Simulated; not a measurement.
All-electron atom: Es2+ in [Hg] 5f11 6p5.5 7p0.5 (fractional occupations, a model configuration).

All-electron calculation, Dirac Kohn-Sham, Wu-Cohen GGA, spin-unpolarised, spherical densities, point nucleus; open shells fill j = l - 1/2 first. Program: a radial shooting solver on a logarithmic mesh with Libxc functionals.

Energy parts (Ry):
part                        energy
total                  -68007.9900
kinetic                 87525.8508
electron-nucleus      -179407.0810
Hartree                 24969.6476
exchange-correlation    -1096.4074

Orbitals (lengths in bohr, moments of r in powers of bohr; r(max) is where P^2 peaks; r(90%) holds 90 % of the orbital's charge):
orbital  occ.  eigenvalue (Ry)    r(max)       <r^4>  r(90%)
1s1/2       2        -10214.72  0.007034   1.303e-07  0.0227
2s1/2       2        -1963.690   0.04316  0.00001700  0.0800
2p1/2       2        -1896.985   0.03011   9.512e-06  0.0688
2p3/2       4        -1488.475   0.04002  0.00002060  0.0838
3s1/2       2        -507.7775    0.1224   0.0006046   0.194
3p1/2       2        -477.6328    0.1128   0.0005064   0.187
3p3/2       4        -381.6874    0.1323   0.0008869   0.214
3d3/2       4        -335.7333    0.1011   0.0005503   0.191
3d5/2       6        -317.1908    0.1062   0.0006423   0.198
4s1/2       2        -135.5353    0.2716     0.01184   0.406
4p1/2       2        -121.7011    0.2670     0.01185   0.407
4p3/2       4        -95.77309    0.3039     0.01949   0.461
4d3/2       4        -74.33055    0.2906     0.01958   0.463
4d5/2       6        -69.71140    0.3008     0.02232   0.479
4f5/2       6        -41.45362    0.2515     0.02107   0.473
4f7/2       8        -40.17916    0.2559     0.02243   0.480
5s1/2       2        -31.90797    0.5537      0.1951   0.815
5p1/2       2        -26.25805    0.5658      0.2269   0.848
5p3/2       4        -19.60108    0.6397      0.3791   0.963
5d3/2       4        -11.43912    0.6786      0.5923    1.08
5d5/2       6        -10.45540    0.7019      0.6892    1.12
5f5/2       6         -1.63710    0.8407       5.089    1.80
5f7/2       5         -1.50437    0.8588       6.052    1.87
6s1/2       2         -5.50779     1.164       4.780    1.82
6p1/2       2         -3.84100     1.263       7.692    2.05
6p3/2     3.5         -2.80664     1.478       15.28    2.44
6d3/2       0         -1.11064     2.012       86.72    3.78
6d5/2       0         -1.04627     2.116       106.0    3.98
7s1/2       0         -1.21768     2.858       190.8    4.59
7p1/2     0.5         -0.88995     3.415       399.0    5.54
7p3/2       0         -0.76414     3.989       677.9    6.31

The highest occupied level is 7p1/2 at -12.108 eV. The configuration is held as typed, so some empty levels lie below it. Summed over all electrons, <r^2> = 59.17 bohr^2, which gives a Langevin (diamagnetic) susceptibility term of -46.9 x 10^-6 cm^3/mol.

Timing: the calculation behind this took 0.31 s of wall time on one thread (processor not recorded).
